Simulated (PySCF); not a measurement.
**Correlation energy of C (carbon, neutral)**

[He] 2s1 2p2 3s1, high-spin 5P determinant (an excited configuration). Computed with PySCF 2.14 in dyall-acv3z, with the spin-free X2C one-electron Hamiltonian (Gaussian nucleus). Frozen: 1s2; 4 electrons correlated; the 19 highest virtual orbitals of each spin left out.

```tsv
level	correlation energy (mhartree)
CCSD	-21.65
(T)	-0.19
CCSD(T)	-21.84
```

Diagnostics: T1 = 0.0074, D1 = 0.0188, largest double amplitude 0.030.

Task: Is a single reference adequate?

Result: Yes: T1 lies below 0.03 and no double amplitude reaches 0.07.
